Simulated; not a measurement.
Reactions of `CSC#C[SeH]`.

Calculated with an electronic-structure code (gas phase, PBE0-D4/def2-TZVP geometries, no zero-point term in ΔE). CCSD(T)/CBS is the MP2 limit (def2-TZVPP, def2-QZVPP) plus CCSD(T) − MP2 in def2-TZVPP, frozen cores. This one scheme is used for every species. DFT in def2-TZVPP. For Se outer-core shells are correlated without core-valence functions, which leaves a few kJ/mol of doubt a bond. Scalar relativity is left out up to krypton. One conformer a species, not always the lowest.

```csv
reaction,CCSD(T)/CBS(def2) (eV)
`CSC#C[SeH]` + `[SiH3][SeH]` → `[SeH][SiH2][SeH]` + `C#CSC`,-1.07
`CSC#C[SeH]` + CH₃NH₂ → `NC[SeH]` + `C#CSC`,0.10
`CSC#C[SeH]` + `C#C` → `C#C[SeH]` + `C#CSC`,?
`CSC#C[SeH]` + `FCS` → `FC(S)[SeH]` + `C#CSC`,?
`CSC#C[SeH]` + `C=C=C` → `C=C=C[SeH]` + `C#CSC`,0.10
`CSC#C[SeH]` + `C1[SiH2]S1` → `[SeH][SiH]1CS1` + `C#CSC`,-1.08
```

Question: Fill in the missing values. (Estimate.)

Answer: the program gave: `CSC#C[SeH]` + `C#C` → `C#C[SeH]` + `C#CSC`: +0.09 eV; `CSC#C[SeH]` + `FCS` → `FC(S)[SeH]` + `C#CSC`: +0.18 eV.

Largest T1 diagnostic: 0.013, for `C#C`.

Wall-clock times of runs on species here (4 to 9 atoms): PBE0-D4/def2-TZVPP single point (14 runs), 0.4 to 7 s each; PBE0-D4/def2-TZVP vibrational analysis (13 runs), 6 s to 4.3 min each. They ran on 2 to 4 threads of various AMD EPYC, Arm Neoverse and Intel Xeon processors (where recorded). Some hosts were shared, and the program was a development build.
